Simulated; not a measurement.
Isolated molecules relaxed with PBE0-D4/def2-TZVP; ΔE leaves out vibrations. CBS: MP2 limit from def2 TZ/QZ plus the TZ coupled-cluster correction, frozen cores. DFT in def2-TZVPP. B3LYP here is the variant with VWN-RPA as its local correlation; programs differ in this. def2 core potentials past Kr. For Sn outer-core shells are correlated without core-valence functions, which leaves a few kJ/mol of doubt a bond. One conformer a species, not always the lowest.

Reaction (formal exchange of groups at the Sn–C bond): `O[CH]([SiH3])[SnH3]` + `C#CC(O)Cl` → `C#C[CH](Cl)[SnH3]` + `OC(O)[SiH3]`

Problem. Is it downhill or uphill in electronic energy at CCSD(T)/CBS, and by how much? (Best estimate.)

Solution. The calculation gave: Downhill: ΔE = -0.27 eV.

Problem. What do these levels give: PBE-D4, r2SCAN-D4, B3LYP-D4, ωB97X-V, ωB97M-V, B2PLYP, PBE, B3LYP, SCS-MP2/def2-TZVPP, CCSD/def2-TZVPP, SCS-MP2/def2-QZVPP, MP2/CBS(def2)? (Estimate.)

Solution. Computed: PBE-D4 -0.23, r2SCAN-D4 -0.24, B3LYP-D4 -0.27, ωB97X-V -0.28, ωB97M-V -0.27, B2PLYP -0.28, PBE -0.23, B3LYP -0.27, SCS-MP2/def2-TZVPP -0.29, CCSD/def2-TZVPP -0.28, SCS-MP2/def2-QZVPP -0.29, MP2/CBS(def2) -0.29 eV.

Largest T1 diagnostic among the species: 0.013.

In def2-TZVPP, CCSD(T) changes the Hartree–Fock value by +0.06 eV (the triples alone add +0.01 eV) and MP2 changes it by +0.04 eV.

Wall-clock times of runs on species here (8 to 12 atoms): PBE-D4/def2-TZVPP single point (4 runs), 2.4 to 3.3 s each; r2SCAN-D4/def2-TZVPP single point (4 runs), 4.7 to 6.5 s each; MP2/def2-QZVPP single point (4 runs), 18 to 34 s each; CCSD(T)/def2-TZVPP single point (4 runs), 1.7 to 4.7 min each. They ran on 2 to 4 threads of Arm Neoverse V1 or Arm Neoverse V2. The hosts were shared, so the times are rough. The program was a development build.
